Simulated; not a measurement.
Species: La41+. Configuration: [Ne] 3s2 3p4. Method: Dirac Kohn-Sham, LDA (Slater exchange, Perdew-Zunger correlation), spin-unpolarised, spherical densities, finite nucleus; open shells are shared between the two j in proportion to 2j + 1; Fermi nuclear charge, rms radius 4.855 fm; computed with a radial shooting solver on a logarithmic mesh with Libxc functionals.

Unscreened Slater integrals over Kohn-Sham orbitals (hartree). Large and small components are both included.

integral           value
F0(3p3/2,3p3/2)   3.5327
F2(3p3/2,3p3/2)   1.7681
F0(3p3/2,3p1/2)   3.5960
G2(3p3/2,3p1/2)   1.7782
F0(3p3/2,3s1/2)   3.4945
G1(3p3/2,3s1/2)   2.2572
F0(3p3/2,2p3/2)   4.6724
F2(3p3/2,2p3/2)   1.2103
G0(3p3/2,2p3/2)  0.48260
G2(3p3/2,2p3/2)  0.53142
F0(3p1/2,3p1/2)   3.6645
F0(3p1/2,3s1/2)   3.5543
G1(3p1/2,3s1/2)   2.2428
F0(3p1/2,2p3/2)   4.8184
G2(3p1/2,2p3/2)  0.52544
F0(3s1/2,3s1/2)   3.4659
F0(3s1/2,2p3/2)   4.5364
G1(3s1/2,2p3/2)  0.46478
F0(2p3/2,2p3/2)   9.6180
F2(2p3/2,2p3/2)   4.5858

Cost: the run behind this took 0.07 s of wall time on one thread (processor not recorded).
